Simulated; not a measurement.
Species: H₃GaS, SMILES `[SH][GaH2]` (charge 0, multiplicity 1).

Problem. Give a relaxed geometry from B3LYP-D3(BJ)/def2-TZVP.

Solution. This is not unique; one that fits is the end point of this relaxation (other conformers can exist; outside a Z-matrix the atoms follow the SMILES, hydrogens last).
Z-matrix (Å, degrees):
```
Ga
H 1 1.5599
H 1 1.5612 2 126.88
S 1 2.2146 2 114.97 3 -179.98
H 4 1.3434 1 95.46 2 -179.97
```
